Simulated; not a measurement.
Reactions of C3H8BN, SMILES `BN(C)C=C`.

Gas-phase electronic energies from the program, PBE0-D4/def2-TZVP geometries. CCSD(T)/CBS is the MP2 limit (def2-TZVPP, def2-QZVPP) plus CCSD(T) − MP2 in def2-TZVPP, frozen cores. This one scheme is used for every species, atoms too. Functionals use def2-TZVPP. B3LYP here is the variant with VWN-RPA as its local correlation; programs differ in this. Open shells (•) are unrestricted, without spin–orbit coupling. Spin–orbit coupling would lower the free atoms: a little for B, C. One conformer a species, not always the lowest. Close contacts that the SMILES don't draw, and that count in the energies: H···Al 2.02 Å in `B[NH][Al]([F])[SH]`.

| reaction | B3LYP-D4 (kJ/mol) | PBE0-D4 (kJ/mol) | r2SCAN-D4 (kJ/mol) |
| --- | --- | --- | --- |
| `BN(C)C=C` + `C#CO` → `C#COC` + `BNC=C` | 13 | 19 | 15 |
| `BN(C)C=C` + `[NH2][Al]([F])[SH]` → `B[NH][Al]([F])[SH]` + `C=CNC` | 38 | 29 | 29 |
| `BN(C)C=C` → B• + 3 C• + 8 H• + N• | 5191 | 5200 | 5173 |
| `BN(C)C=C` + CH₃SH → `BSC` + `C=CNC` | 50 | 45 | 43 |
| `BN(C)C=C` → `CC1(C)BN1` | 74 | 51 | 58 |

Problem. Give the CCSD(T)/CBS values in the same order. (An estimate is asked.)

Solution. The program gave: 21, 39, 5145, 55, 64 kJ/mol.

Largest T1 diagnostic: 0.014, for `BSC`.

Wall times of runs on species here (5 to 13 atoms): PBE0-D4/def2-TZVPP single point (10 runs), 0.35 to 3.9 s each; PBE0-D4/def2-TZVP vibrational analysis (8 runs), 7.5 s to 2.3 min each. They ran on 2 to 4 threads of various AMD EPYC, Arm Neoverse and Intel Xeon processors (where recorded). Some hosts were shared with other jobs. The program was a development build.
